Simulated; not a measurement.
`CO[Si](N)(O)[SiH3]` + HCl → `CO[Si](N)([SiH3])Cl` + H₂O  (ligand exchange at the Si–O bond)

Computed with an electronic-structure code on PBE0-D4/def2-TZVP structures; ΔE is electronic, products minus reactants. CBS: MP2 limit from def2 TZ/QZ plus the TZ coupled-cluster correction, frozen cores. This one scheme is used for every species. Functionals use def2-TZVPP. B3LYP here is the variant with VWN-RPA as its local correlation; programs differ in this. Each species was taken in one conformer, which may not be the lowest.

`CO[Si](N)(O)[SiH3]`:

Z-matrix (Å, degrees):
```
C
O 1 1.408
H 1 1.096 2 111.7
H 1 1.095 2 111.5 3 -121.5
H 1 1.091 2 108.2 3 119.1
Si 2 1.640 1 124.2 3 58.9
O 6 1.644 2 114.1 1 66.6
N 6 1.708 2 102.3 1 -174.9
Si 6 2.345 2 111.1 1 -49.5
H 7 0.961 6 115.8 2 69.8
H 8 1.007 6 119.5 2 30.7
H 8 1.006 6 121.1 2 178.0
H 9 1.491 6 110.0 2 -52.1
H 9 1.490 6 110.1 2 -170.7
H 9 1.490 6 113.0 2 68.5
```

HCl:

```xyz
2

Cl   -0.340    0.051    0.539
H     0.340   -0.051   -0.539
```

`CO[Si](N)([SiH3])Cl`:

Cartesian coordinates in Å:
```
C -1.492 -0.587 1.735
O -0.232 -0.294 1.164
Si 0.059 -0.170 -0.435
N -1.001 0.937 -1.183
Si 2.344 0.271 -0.594
Cl -0.360 -1.957 -1.395
H -1.446 -0.343 2.798
H -1.725 -1.649 1.625
H -2.287 0.001 1.267
H -1.428 0.729 -2.070
H -0.957 1.925 -0.996
H 2.743 0.274 -2.027
H 3.142 -0.751 0.133
H 2.640 1.614 -0.021
```

H₂O:

Z-matrix (Å, degrees):
```
O
H 1 0.960
H 1 0.960 2 105.1
```

| level | ΔE (kJ/mol) | difference from CCSD(T)/CBS |
| --- | --- | --- |
| PBE-D4 | -8.2 | -3.0 |
| r2SCAN-D4 | -2.4 | 2.8 |
| PBE0-D4 | -8.1 | -2.9 |
| B3LYP-D4 | -2.6 | 2.6 |
| ωB97X-V | -2.7 | 2.5 |
| ωB97M-V | -3.3 | 1.9 |
| B2PLYP | -0.1 | 5.1 |
| PBE | -6.1 | -0.9 |
| r2SCAN | -2.0 | 3.2 |
| PBE0 | -6.1 | -0.9 |
| B3LYP | 1.2 | 6.4 |
| HF/def2-TZVPP | 3.7 | 8.9 |
| MP2/def2-TZVPP | -4.7 | 0.5 |
| SCS-MP2/def2-TZVPP | -0.8 | 4.4 |
| CCSD/def2-TZVPP | 2.6 | 7.8 |
| CCSD(T)/def2-TZVPP | 1.3 | 6.5 |
| HF/def2-QZVPP | 4.2 | 9.4 |
| MP2/def2-QZVPP | -8.3 | -3.1 |
| SCS-MP2/def2-QZVPP | -4.2 | 1.0 |
| HF/CBS(def2) | 4.3 | 9.5 |
| MP2/CBS(def2) | -11.2 | -6.0 |
| CCSD/CBS(def2) | -3.9 | 1.3 |
| CCSD(T)/CBS | -5.2 | 0 |

Largest T1 diagnostic among the species: 0.012.

The D4 term adds −3.8 kJ/mol with B3LYP and −2.0 kJ/mol with PBE0; it sums over pairs of atoms, weighted by their polarisabilities, and B3LYP, whose exchange is more repulsive, gets the larger term.

CCSD(T)/CBS has its own doubt, a few kJ/mol and more with outer-core shells, so smaller differences from it don't rank the levels.

Wall times of runs on species here (2 to 15 atoms): B97M-V/def2-TZVPP single point (2 runs), 0.55 to 0.7 s each on 2 threads; PBE0-D4/def2-TZVP vibrational analysis (2 runs), 0.8 to 1.5 s each on 2 threads; CCSD(T)/def2-QZVPP single point (2 runs), 0.95 to 1.4 s each on 2 threads; wB97X-V/def2-TZVPP single point (4 runs), 0.5 to 13 s each on 2 threads, plus one NVIDIA H100 GPU for 2 of the runs; CCSD(T)/def2-TZVPP single point (4 runs), 0.25 to 18 s each on 2 threads, plus one NVIDIA H100 GPU for 2 of the runs; PBE0-D4/def2-TZVP relaxation (4 runs), 0.65 to 68 s each on 2 threads, plus one NVIDIA H100 GPU for 2 of the runs. The processor was AMD EPYC 7R13 (where recorded). Some hosts and some GPUs were shared with other jobs. The program was a development build.
